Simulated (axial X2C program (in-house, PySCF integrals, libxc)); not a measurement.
**HAt: cheaper levels and CCSD(T), with spin–orbit coupling**

Computed with an in-house all-electron X2C program for linear molecules (integrals from PySCF). Two-component (2c) means X2C with spin–orbit coupling and atomic mean-field two-electron Coulomb and Gaunt terms. Basis: At dyall-cv3z [12s14p10d5f1g], H dyall-v3z [6s2p1d] (cores contracted in-house); Gaussian nuclei, density fitting, unrestricted open shells. Masses: At 209.987 u, H 1.008 u.

State: Ω = 0 (closed shell); fragments At + H.

```tsv
level	Re (Å)	ωe (cm⁻¹)	De (eV)
PBE0	1.729	2008.4	2.37
HF	1.712	2119.9	1.24
MP2	1.717	2081.1	2.25
CCSD	1.730	1996.7	2.33
PBEsol	1.744	1935.4	2.65
```

Correlated methods: 8 electrons correlated (number of frozen shells: At 5 s, 4 p, 3 d, 1 f; H none), 164 virtual spin orbitals or spinors in MP2, 82 natural virtuals in coupled cluster.

CCSD(T), same Hamiltonian and basis:

Re = 1.732 Å, ωe = 1980.9 cm⁻¹, De = 2.38 eV; T1 = 0.008 (Lee–Taylor normalisation).

(1) Give the differences from CCSD(T) in the columns below.

One determinant describes the state; a PBE0 search over occupations chose it and may have missed a lower one. Closed shells are restricted here (equal orbitals for both partners); the stretched side of such a curve lies too high. De is counted from the lowest determinant-based energies of the atoms at the same level, without counterpoise correction. Coupled cluster ran in a truncated set of natural virtual spinors; the MP2 energy of the rest was added. (T) has no such correction and the atoms are truncated less, which lowers De at CCSD(T) by a hundredth of an eV or more. The functionals have no current-density term, which raises determinants with orbital currents, atoms included. With the outer-core shells frozen, correlated bond lengths of heavy atoms tend to come out a few hundredths of an ångström too long.

Answers

(1) 

| level | ΔRe (Å) | Δωe (cm⁻¹) | ΔDe (eV) |
| --- | --- | --- | --- |
| PBE0 | -0.003 | 28 | -0.01 |
| HF | -0.020 | 139 | -1.14 |
| MP2 | -0.015 | 100 | -0.13 |
| CCSD | -0.002 | 16 | -0.05 |
| PBEsol | 0.012 | -46 | 0.27 |

Time and hardware: 5 timed runs behind this (inputs of 2 atoms) took 1.7 to 10 s of wall time each (median 2.6 s), on one thread of Arm Neoverse V1. The hosts were shared with other jobs, which can slow a run.
